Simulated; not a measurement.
All-electron atom: the fermium ion Fm48+ in [Kr] 4d10 4f6. Method: non-relativistic Kohn-Sham, LB94 model potential, spin-polarised, spherical densities, point nucleus; open shells are filled with parallel spins first (spin-orbit coupling, left out, can overturn this in heavy ions); relativity is left out, which matters for an element this heavy; computed with a radial shooting solver on a logarithmic mesh with Libxc functionals.

Unscreened Slater integrals over Kohn-Sham orbitals (hartree). They are taken over the spin-up orbitals.

integral,value
"F0(4f,4f)",3.3487
"F2(4f,4f)",1.7977
"F4(4f,4f)",1.1793
"F6(4f,4f)",0.86492
"F0(4f,4d)",3.1399
"F2(4f,4d)",1.5569
"F4(4f,4d)",1.0066
"G1(4f,4d)",1.5416
"G3(4f,4d)",1.0783
"G5(4f,4d)",0.79669
"F0(4f,4p)",3.0663
"F2(4f,4p)",1.5139
"G2(4f,4p)",1.1091
"G4(4f,4p)",0.83223
"F0(4f,4s)",3.0427
"G3(4f,4s)",0.91776
"F0(4d,4d)",3.0201
"F2(4d,4d)",1.5451
"F4(4d,4d)",1.0521
"F0(4d,4p)",2.9558
"F2(4d,4p)",1.5157
"G1(4d,4p)",1.8344
"G3(4d,4p)",1.1877
"F0(4d,4s)",2.9337
"G2(4d,4s)",1.3924
"F0(4p,4p)",2.9060
"F2(4p,4p)",1.5222
"F0(4p,4s)",2.8857
"G1(4p,4s)",1.9446
"F0(4s,4s)",2.8679

Derived for the open shells (J is the average intra-shell exchange parameter used in DFT+U). 4f: F4/F2 = 0.656, F6/F2 = 0.481, J = (286 F2 + 195 F4 + 250 F6)/6435 = 0.1492 hartree.

Time and hardware: the run behind this took 0.15 s on one thread (processor not recorded).
